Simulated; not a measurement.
Reaction (formal exchange of groups at a Ga–Si bond): `[CH3][AlH][O][SiH2][GaH2]` + `C=C(C)F` → `C=[C](F)[GaH2]` + `[CH3][AlH][O][SiH2]C`

Calculated with an electronic-structure code (gas phase, PBE0-D4/def2-TZVP geometries, no zero-point term in ΔE). CBS: MP2 limit from def2 TZ/QZ plus the TZ coupled-cluster correction, frozen cores. Functionals use def2-TZVPP. B3LYP here is the variant with VWN-RPA as its local correlation; programs differ in this. For Ga outer-core shells are correlated without core-valence functions, which leaves a few kJ/mol of doubt a bond. Scalar relativity is left out up to krypton. Each species was taken in one conformer, which may not be the lowest.

| level | ΔE (kJ/mol) | difference from CCSD(T)/CBS |
| --- | --- | --- |
| r2SCAN-D4 | -11.5 | 6.8 |
| PBE0-D4 | -4.3 | 14.0 |
| B3LYP-D4 | -11.2 | 7.1 |
| B2PLYP | -16.0 | 2.3 |
| r2SCAN | -11.2 | 7.1 |
| PBE0 | -3.6 | 14.7 |
| B3LYP | -9.8 | 8.5 |
| MP2/def2-TZVPP | -23.9 | -5.6 |
| CCSD(T)/def2-TZVPP | -17.8 | 0.5 |
| SCS-MP2/def2-QZVPP | -22.9 | -4.6 |
| CCSD(T)/CBS | -18.3 | 0 |

Largest T1 diagnostic among the species: 0.013.

In def2-TZVPP, CCSD(T) changes the Hartree–Fock value by −4.7 kJ/mol (the triples alone add −1.5 kJ/mol) and MP2 changes it by −10.9 kJ/mol.

CCSD(T)/CBS has its own doubt, a few kJ/mol and more with outer-core shells, so smaller differences from it don't rank the levels.

Wall-clock times of runs on species here: PBE0-D4/def2-TZVP vibrational analysis (3 runs), 53 s to 1.8 min each. They ran on 2 to 4 threads of various AMD EPYC and Arm Neoverse processors, plus one NVIDIA H100 GPU for one of the runs. Shared hosts and GPUs; development build.
